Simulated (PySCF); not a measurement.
MSe for M along the alkali metals

HF with triple-zeta basis sets in PySCF, for the lowest determinant that a PBE0 search found; no spin–orbit coupling. De refers to high-spin ground-configuration atoms. A positive dipole means M(−)Se(+).

```tsv
M	basis	reference	state (unpaired electrons)	Re (Å)	ωe (cm⁻¹)	De (eV)	μ (D)
Li	x2c-TZVPPall	UHF	doublet (π ↑)	2.292	516	1.83	-7.39
Na	def2-TZVPP	UHF	doublet (π ↑)	2.639	269	1.42	-9.23
K	def2-TZVPP	UHF	doublet (π ↑)	3.041	190	1.53	-11.51
Cs	def2-TZVPP	UHF	doublet (π ↑)	3.331	125	1.64	-12.36
Fr	cc-pVTZ-X2C/cc-pVTZ-DK	UHF	doublet (π ↑)	3.383	115	1.49	-12.15
```

(1) The row for M = Rb is missing. Estimate Re, ωe and De as the mean of the rows for K and Cs, and compare with the calculation.

The rows differ in basis set, which adds steps of its own.

Spin–orbit coupling is left out, which matters for elements this heavy, above all for dissociation energies. Hartree–Fock leaves out correlation, which carries a large part of most bond energies and some tenths to 1 eV of ionisation energies. States were picked by a PBE0 search and need not be the measured ground states.

Answers

(1) The means are 3.186 Å, 158 cm⁻¹ and 1.58 eV. UHF in def2-TZVPP gives RbSe as a doublet (π ↑) with Re = 3.208 Å, ωe = 144 cm⁻¹, De = 1.50 eV, so the estimate is off by -2.2 pm, +10 % and +0.08 eV.
